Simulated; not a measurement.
Born–Oppenheimer molecular dynamics of BH7O4 (12 atoms, charge 0, multiplicity 1). It starts from a rough guess of a transition structure, not a stationary point.

Theory: UKS PBE/6-31G.

- ensemble: NVE (velocity Verlet)
- time step: 0.5 fs
- steps asked: 150
- starting velocities drawn for: 100 K
- seed: 66314

Frames 0.5 fs apart, positions in Å.

Velocities at 0.0 fs (Å/ps):

```
B 2.57 0.65 3.27
H 1.93 7.68 12.19
O -0.49 0.27 1.58
O 0.64 0.53 -0.26
H -8.14 17.80 2.17
O -2.88 -1.11 -2.49
H -4.15 -17.00 15.93
O 1.56 0.37 -0.75
H -3.11 0.00 -0.74
H -4.52 4.81 -10.12
H 7.19 -15.22 -13.54
H 1.94 -5.94 -10.32
```

```xyz
12
Properties=species:S:1:pos:R:3 time_fs=0.0 energy_less_start_eV=0.000 T=100
B -0.693 0.185 -0.576
H 0.688 -0.332 -0.928
O -1.604 -0.781 -0.901
O -0.858 1.474 -0.995
H 0.743 -0.346 1.233
O -0.440 0.125 1.154
H 1.387 -0.600 -0.289
O 1.896 -0.759 0.875
H -2.289 -0.466 -1.487
H -0.324 2.128 -0.553
H -1.015 -0.587 1.437
H 2.510 -0.039 1.029
12
Properties=species:S:1:pos:R:3 time_fs=0.5 energy_less_start_eV=-0.018 T=114
B -0.692 0.186 -0.574
H 0.688 -0.328 -0.922
O -1.604 -0.781 -0.900
O -0.858 1.474 -0.995
H 0.739 -0.338 1.234
O -0.441 0.124 1.153
H 1.385 -0.609 -0.281
O 1.896 -0.759 0.875
H -2.292 -0.466 -1.488
H -0.326 2.132 -0.557
H -1.013 -0.596 1.431
H 2.512 -0.041 1.024
12
Properties=species:S:1:pos:R:3 time_fs=1.0 energy_less_start_eV=-0.060 T=146
B -0.690 0.186 -0.571
H 0.686 -0.323 -0.916
O -1.604 -0.781 -0.899
O -0.858 1.474 -0.996
H 0.735 -0.328 1.236
O -0.443 0.124 1.151
H 1.384 -0.618 -0.271
O 1.897 -0.759 0.874
H -2.297 -0.466 -1.492
H -0.325 2.138 -0.560
H -1.013 -0.607 1.426
H 2.517 -0.040 1.020
12
Properties=species:S:1:pos:R:3 time_fs=1.5 energy_less_start_eV=-0.112 T=186
B -0.688 0.186 -0.569
H 0.682 -0.317 -0.912
O -1.605 -0.781 -0.898
O -0.857 1.475 -0.996
H 0.732 -0.319 1.237
O -0.443 0.123 1.149
H 1.384 -0.627 -0.260
O 1.897 -0.759 0.874
H -2.304 -0.465 -1.496
H -0.324 2.146 -0.563
H -1.016 -0.620 1.422
H 2.525 -0.037 1.016
12
Properties=species:S:1:pos:R:3 time_fs=2.0 energy_less_start_eV=-0.162 T=223
B -0.685 0.186 -0.566
H 0.676 -0.311 -0.907
O -1.605 -0.782 -0.897
O -0.857 1.475 -0.997
H 0.728 -0.309 1.239
O -0.444 0.123 1.147
H 1.385 -0.635 -0.247
O 1.896 -0.759 0.873
H -2.312 -0.464 -1.502
H -0.321 2.157 -0.564
H -1.020 -0.633 1.419
H 2.535 -0.032 1.013
12
Properties=species:S:1:pos:R:3 time_fs=2.5 energy_less_start_eV=-0.199 T=252
B -0.682 0.185 -0.562
H 0.668 -0.304 -0.903
O -1.605 -0.782 -0.897
O -0.858 1.476 -0.997
H 0.724 -0.299 1.241
O -0.445 0.122 1.145
H 1.387 -0.644 -0.233
O 1.896 -0.759 0.872
H -2.320 -0.463 -1.507
H -0.319 2.168 -0.565
H -1.025 -0.646 1.416
H 2.546 -0.027 1.009
12
Properties=species:S:1:pos:R:3 time_fs=3.0 energy_less_start_eV=-0.223 T=271
B -0.678 0.185 -0.558
H 0.658 -0.296 -0.900
O -1.606 -0.783 -0.896
O -0.858 1.477 -0.998
H 0.719 -0.289 1.243
O -0.445 0.122 1.142
H 1.391 -0.653 -0.218
O 1.895 -0.759 0.872
H -2.327 -0.463 -1.512
H -0.316 2.179 -0.566
H -1.029 -0.658 1.413
H 2.558 -0.022 1.005
12
Properties=species:S:1:pos:R:3 time_fs=3.5 energy_less_start_eV=-0.242 T=286
B -0.674 0.184 -0.554
H 0.645 -0.288 -0.897
O -1.607 -0.784 -0.895
O -0.858 1.478 -0.999
H 0.713 -0.279 1.245
O -0.445 0.121 1.140
H 1.395 -0.661 -0.201
O 1.894 -0.759 0.871
H -2.333 -0.464 -1.516
H -0.313 2.190 -0.568
H -1.034 -0.668 1.410
H 2.569 -0.018 1.001
12
Properties=species:S:1:pos:R:3 time_fs=4.0 energy_less_start_eV=-0.265 T=304
B -0.670 0.183 -0.550
H 0.631 -0.280 -0.894
O -1.608 -0.784 -0.895
O -0.858 1.479 -1.000
H 0.706 -0.268 1.248
O -0.446 0.119 1.137
H 1.401 -0.669 -0.183
O 1.894 -0.759 0.870
H -2.337 -0.465 -1.518
H -0.312 2.200 -0.570
H -1.036 -0.675 1.407
H 2.580 -0.016 0.996
12
Properties=species:S:1:pos:R:3 time_fs=4.5 energy_less_start_eV=-0.302 T=333
B -0.665 0.182 -0.545
H 0.615 -0.271 -0.891
O -1.609 -0.785 -0.894
O -0.858 1.480 -1.000
H 0.698 -0.258 1.251
O -0.446 0.118 1.135
H 1.409 -0.677 -0.164
O 1.893 -0.758 0.870
H -2.339 -0.467 -1.518
H -0.312 2.208 -0.574
H -1.038 -0.680 1.403
H 2.588 -0.016 0.991
12
Properties=species:S:1:pos:R:3 time_fs=5.0 energy_less_start_eV=-0.356 T=375
B -0.660 0.181 -0.541
H 0.598 -0.262 -0.889
O -1.611 -0.786 -0.894
O -0.858 1.482 -1.001
H 0.688 -0.246 1.255
O -0.446 0.116 1.132
H 1.418 -0.685 -0.144
O 1.892 -0.758 0.869
H -2.339 -0.470 -1.516
H -0.313 2.214 -0.578
H -1.038 -0.681 1.398
H 2.595 -0.019 0.985
12
Properties=species:S:1:pos:R:3 time_fs=5.5 energy_less_start_eV=-0.426 T=429
B -0.655 0.180 -0.536
H 0.579 -0.253 -0.886
O -1.612 -0.787 -0.894
O -0.858 1.484 -1.002
H 0.676 -0.235 1.259
O -0.446 0.114 1.129
H 1.429 -0.692 -0.123
O 1.891 -0.757 0.868
H -2.337 -0.474 -1.512
H -0.316 2.218 -0.584
H -1.037 -0.680 1.393
H 2.600 -0.025 0.977
```

Of the whole run (75 fs, mean temperature of the second half 458 K): The conserved energy stayed within 0.47 meV per atom of its start (net change -0.22 meV per atom), so the integration is sound. The system heated up, since it started high on the potential surface and ran downhill. A run of 0.075 ps of so small a system gives no equilibrium averages. The orbitals stay closed-shell, which can raise the energy where a bond breaks towards radicals; this wasn't checked here. Limits of this set-up: no polarisation functions.

Time of the run: 9.4 min on 1 thread of Arm Neoverse V1, with other jobs on the host, peak memory 0.13 GiB.
